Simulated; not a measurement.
The same path of CH4BFSi (8 atoms, charge 0, multiplicity 1) was run twice with different band settings. The coordinate that changes most is the dihedral H6–B1–Si2–C3.

The calculation used an electronic-structure code, RKS PBE0/def2-SVP.

Relaxed end points:

```xyz
8
Properties=species:S:1:pos:R:3
B -0.070 1.654 -0.315
Si 0.537 -0.196 -0.409
C -0.271 -1.430 0.552
F -1.291 -1.190 1.360
H -0.997 1.900 0.417
H 0.444 2.541 -0.951
H 1.642 -0.784 -1.213
H 0.006 -2.495 0.559
```

```xyz
8
Properties=species:S:1:pos:R:3
B -0.071 1.654 -0.314
Si 0.539 -0.196 -0.411
C -0.270 -1.430 0.550
F -1.290 -1.186 1.358
H 0.443 2.543 -0.947
H -1.000 1.896 0.416
H 1.645 -0.786 -1.211
H 0.004 -2.495 0.559
```

Common settings: spring 5.0 eV/Å²; optimiser quadratic models (default); start path through a guess of the saddle point; force threshold 0.05 eV/Å; iteration limit 60; end points relaxed.

| run | movable images | climbing image |
| --- | --- | --- |
| 1 | 5 | yes |
| 2 | 4 | no |

**Question.** What does each run give, and how far can it be trusted?

**Answer.** Run 1: converged after 8 iterations, highest image 0.454 eV above the first end. A vibrational analysis at the climbing image gives one clearly imaginary mode, 431i cm⁻¹: a first-order saddle point.
Run 2: converged after 8 iterations, highest image 0.392 eV above the first end. No image climbed, so the highest image needn't sit at the top of the path.

Wall times: PBE0/def2-SVP relaxation (2 runs, 8 atoms), 22 to 24 s each; PBE0/def2-SVP vibrational analysis, 85 s; PBE0/def2-SVP path search (2 runs, 8 atoms), 98 s to 2 min each. They ran on one thread of Arm Neoverse V1. Each time covers all that its run computed. The hosts were shared, and the program was a development build.
